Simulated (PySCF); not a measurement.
PySCF input (M06-2X/def2-TZVPD):

```python
from pyscf import gto, scf, dft

mol = gto.M(
    atom='''
    C    -2.23602167   -0.12907857   -0.00847515
    C    -0.74449004   -0.17442297    0.11709029
    C     0.00078433   -1.00543156    0.91725390
    C     1.43907013   -0.87964936    0.88370247
    C     1.73431041    0.10556828    0.00159997
    S     0.28646737    0.88055291   -0.78711687
    H    -2.65362397    0.84516866    0.27125001
    H    -2.67888962   -0.88061286    0.65211477
    H    -2.58029468   -0.33982218   -1.02771935
    H    -0.51900633   -1.72877902    1.54778782
    H     2.68641778    0.51328387   -0.31659222
    ''',
    basis='def2-tzvpd',
    charge=-1,
    spin=0,
    verbose=4,
)

mf = dft.RKS(mol, xc='m062x').density_fit(auxbasis='def2-universal-jkfit')
mf.grids.level = 4
mf.conv_tol = 1e-9
mf.max_cycle = 100
mf.max_memory = 1500
mf.kernel()
if not mf.converged:
    mf = mf.newton()
    mf.kernel(mf.make_rdm1())
mf.analyze()
```

End of the output:

```
Extra cycle  E= -591.665406629193  delta_E= 1.24e-10  |g|= 3.03e-05  |ddm|= 0.000494
converged SCF energy = -591.665406629193
**** SCF Summaries ****
Total Energy =                        -591.665406629192944
Nuclear Repulsion Energy =             259.495782147781938
One-electron Energy =                -1334.342832525964468
Two-electron Energy =                  483.181643748989586
Two-electron Coulomb Energy =          537.954520709756025
DFT Exchange-Correlation Energy =      -54.772876960766467
HOMO-LUMO gap [eV] =                     4.462996016440732
**** MO energy ****
MO #1   energy= -89.7291554794688  occ= 2
MO #2   energy= -10.3994751736436  occ= 2
MO #3   energy= -10.3883878496516  occ= 2
MO #4   energy= -10.3583775887891  occ= 2
MO #5   energy= -10.3489069829988  occ= 2
MO #6   energy= -10.296678894241   occ= 2
MO #7   energy= -8.08701616109452  occ= 2
MO #8   energy= -6.00610841069818  occ= 2
MO #9   energy= -6.00457851593696  occ= 2
MO #10  energy= -6.00310571948904  occ= 2
MO #11  energy= -0.773718818039672 occ= 2
MO #12  energy= -0.680817607891413 occ= 2
MO #13  energy= -0.609428671398362 occ= 2
MO #14  energy= -0.572410642899666 occ= 2
MO #15  energy= -0.426531328629431 occ= 2
MO #16  energy= -0.413877583072322 occ= 2
MO #17  energy= -0.351283160057545 occ= 2
MO #18  energy= -0.345990143188056 occ= 2
MO #19  energy= -0.322563696401938 occ= 2
MO #20  energy= -0.246115245029922 occ= 2
MO #21  energy= -0.235102544008754 occ= 2
MO #22  energy= -0.233987462742407 occ= 2
MO #23  energy= -0.211912327007068 occ= 2
MO #24  energy= -0.105454108496427 occ= 2
MO #25  energy= -0.0852819230725278 occ= 2
MO #26  energy= -0.0430268338471791 occ= 2
MO #27  energy= 0.120985245991771  occ= 0
MO #28  energy= 0.126315835048234  occ= 0
MO #29  energy= 0.148565810782991  occ= 0
MO #30  energy= 0.158105148294822  occ= 0
MO #31  energy= 0.177812504687086  occ= 0
MO #32  energy= 0.187815059222545  occ= 0
MO #33  energy= 0.202085664232898  occ= 0
MO #34  energy= 0.211469178311645  occ= 0
MO #35  energy= 0.223629268496311  occ= 0
MO #36  energy= 0.230065326615875  occ= 0
MO #37  energy= 0.231410867305735  occ= 0
MO #38  energy= 0.247291133758882  occ= 0
MO #39  energy= 0.254495202876009  occ= 0
MO #40  energy= 0.261235016734188  occ= 0
MO #41  energy= 0.271412821666633  occ= 0
MO #42  energy= 0.292883283874738  occ= 0
MO #43  energy= 0.293556849368536  occ= 0
MO #44  energy= 0.313941759874875  occ= 0
MO #45  energy= 0.324136865257496  occ= 0
MO #46  energy= 0.332254028894706  occ= 0
MO #47  energy= 0.337938636814459  occ= 0
MO #48  energy= 0.341269511008991  occ= 0
MO #49  energy= 0.348799722186812  occ= 0
MO #50  energy= 0.350334221225998  occ= 0
MO #51  energy= 0.361486409976949  occ= 0
MO #52  energy= 0.362438844666331  occ= 0
MO #53  energy= 0.376858313459835  occ= 0
MO #54  energy= 0.379110859321451  occ= 0
MO #55  energy= 0.399061976989656  occ= 0
MO #56  energy= 0.402198909571853  occ= 0
MO #57  energy= 0.408859329547855  occ= 0
MO #58  energy= 0.42031954971077   occ= 0
MO #59  energy= 0.421000194002867  occ= 0
MO #60  energy= 0.42823234667036   occ= 0
MO #61  energy= 0.434246734955176  occ= 0
MO #62  energy= 0.439689052626088  occ= 0
MO #63  energy= 0.4433038655197    occ= 0
MO #64  energy= 0.456224384751213  occ= 0
MO #65  energy= 0.461799707788851  occ= 0
MO #66  energy= 0.468567134898145  occ= 0
MO #67  energy= 0.476731564437836  occ= 0
MO #68  energy= 0.483187780778437  occ= 0
MO #69  energy= 0.486471555794276  occ= 0
MO #70  energy= 0.498150927577216  occ= 0
MO #71  energy= 0.505840840773898  occ= 0
MO #72  energy= 0.509176914460106  occ= 0
MO #73  energy= 0.511846500341333  occ= 0
MO #74  energy= 0.51655251551243   occ= 0
MO #75  energy= 0.532088246508163  occ= 0
MO #76  energy= 0.535752420576498  occ= 0
MO #77  energy= 0.545315579961476  occ= 0
MO #78  energy= 0.553045735387188  occ= 0
MO #79  energy= 0.558352750476951  occ= 0
MO #80  energy= 0.559084174615879  occ= 0
MO #81  energy= 0.569098334928172  occ= 0
MO #82  energy= 0.570026701324478  occ= 0
MO #83  energy= 0.584880537536633  occ= 0
MO #84  energy= 0.6138084486278    occ= 0
MO #85  energy= 0.621903740445183  occ= 0
MO #86  energy= 0.624787718135756  occ= 0
MO #87  energy= 0.636272544994996  occ= 0
MO #88  energy= 0.651686328858217  occ= 0
MO #89  energy= 0.65733264869519   occ= 0
MO #90  energy= 0.66194551927637   occ= 0
MO #91  energy= 0.67807192291493   occ= 0
MO #92  energy= 0.689324258539828  occ= 0
MO #93  energy= 0.700136921743061  occ= 0
MO #94  energy= 0.718802616891519  occ= 0
MO #95  energy= 0.726797721764703  occ= 0
MO #96  energy= 0.741677221214138  occ= 0
MO #97  energy= 0.743108897428834  occ= 0
MO #98  energy= 0.754857313668892  occ= 0
MO #99  energy= 0.772066763406463  occ= 0
MO #100 energy= 0.787273853932767  occ= 0
MO #101 energy= 0.808348665700412  occ= 0
MO #102 energy= 0.811235632385475  occ= 0
MO #103 energy= 0.822218999261674  occ= 0
MO #104 energy= 0.827774751141182  occ= 0
MO #105 energy= 0.827968953112167  occ= 0
MO #106 energy= 0.835101928935528  occ= 0
MO #107 energy= 0.844761909051744  occ= 0
[...]
```
